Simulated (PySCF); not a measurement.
# Continuum solvent and chemical shifts

Atoms are numbered as in `[CH2:1]=[CH:2]/[N:3]=[CH:4]\[c:5]1[cH:6][cH:7][cH:8][cH:9][c:10]1[Cl:11]`. Hydrogens are named by the atom that carries them. Ha(C1) is cis to N3; Hb(C1) is trans to N3.

GIAO PBE0/pcSseg-1 in PySCF 2.14 on one PBE0-D3(BJ)/def2-SVP conformer, non-relativistic, equivalent nuclei averaged. Solvents enter as an IEF-PCM continuum (chloroform with ε = 4.7, water with ε = 78.4) around the gas-phase geometry. Shifts are referred to TMS computed in the same medium.

In chloroform, δ in ppm: C4 162.4, C2 153.4, C10 147.4, C8 138.4, C6 137.8, C9 137.6, C5 133.4, C7 132.2, C1 98.8, H(C4) 8.48, H(C6) 7.80, H(C9) 7.73, H(C8) 7.63, H(C2) 7.58. Dipole moment 3.79 D.

(1) How does each δ change in the more polar medium?

(2) Which nuclei move most (in ppm), and what does the model miss?

## Answers

(1) 
| atoms | environment | Δδ, water |
| --- | --- | --- |
| C4 | C=N carbon | +1.1 |
| C2 | alkene CH | +0.9 |
| C10 | aromatic carbon bearing chlorine | 0.0 |
| C8 | aromatic CH | +1.1 |
| C6 | aromatic CH | +0.4 |
| C9 | aromatic CH | +0.5 |
| C5 | substituted aromatic carbon | +0.1 |
| C7 | aromatic CH | +0.9 |
| C1 | terminal =CH2 carbon | +0.3 |
| H(C4) | hydrogen on a C=N carbon | +0.02 |
| H(C6) | hydrogen on an aromatic CH | +0.07 |
| H(C9) | hydrogen on an aromatic CH | +0.08 |
| H(C8) | hydrogen on an aromatic CH | +0.12 |
| H(C2) | hydrogen on an alkene CH | +0.06 |

Changes are relative to chloroform. The dipole moment becomes 4.12 D in water.

(2) C4 (C=N carbon, +1.1 ppm) and C8 (aromatic CH, +1.1 ppm) in water. A continuum only polarises the solute; specific hydrogen bonds, the anisotropy of aromatic solvents and changes of geometry or conformer are outside it.

Time and hardware: of two timed runs behind this (PBE0/pcSseg-1 NMR shielding; inputs of 19 atoms), the shorter took 1.8 min of wall time and the longer 2 min, on one thread (processor not recorded).
